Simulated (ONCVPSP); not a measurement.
Building the ONCV potential for Tb (Z = 65) (PBE, scalar-relativistic).

| Item | Value |
| --- | --- |
| Element | Tb (Z = 65) |
| Generator | ONCVPSP 4.0.1 |
| Type | optimised norm-conserving Vanderbilt (ONCV) |
| Functional | PBE |
| Relativity | scalar-relativistic |
| Frozen core | [Xe] |
| Valence charge | 11 |
| Reference configuration | 4f9 6s1 6p1 |
| Partial waves | 6s: rc 2.65 bohr, ncon 4, nbas 8, qcut 2.9 1/bohr, 2 projectors, debl 3.3 Ha; 6p: rc 4.00 bohr, ncon 4, nbas 8, qcut 1.8 1/bohr, 2 projectors, debl 1.5 Ha; d scattering state at 0.08 Ha: rc 3.85 bohr, ncon 4, nbas 8, qcut 2.8 1/bohr, 2 projectors, debl 1.8 Ha; 4f: rc 0.95 bohr, ncon 3, nbas 8, qcut 18.9 1/bohr, local |
| Local potential | the f channel |
| Core correction | none |

All-electron outer shells of the reference configuration (PBE, scalar-relativistic, ld1.x):

```json
{"shell": "5p", "level (eV)": "-26.26", "outermost node (bohr)": "0.69", "outermost maximum (bohr)": "1.35"}
{"shell": "6s", "level (eV)": "-4.48", "outermost node (bohr)": "1.60", "outermost maximum (bohr)": "3.45"}
{"shell": "4f", "level (eV)": "-4.42", "outermost node (bohr)": "–", "outermost maximum (bohr)": "0.56"}
{"shell": "6p", "level (eV)": "-1.79", "outermost node (bohr)": "1.94", "outermost maximum (bohr)": "4.71"}
```

(1) Is a potential produced?

Answers

(1) No. ONCVPSP 4.0.1 stopped with "sratom123: lschfb convergence ERROR n,l,iter= 4 3 4": the all-electron bound-state solver failed for one shell.

Run time: the ONCVPSP run behind this lasted 0.05 s of wall time on one thread (processor not recorded).
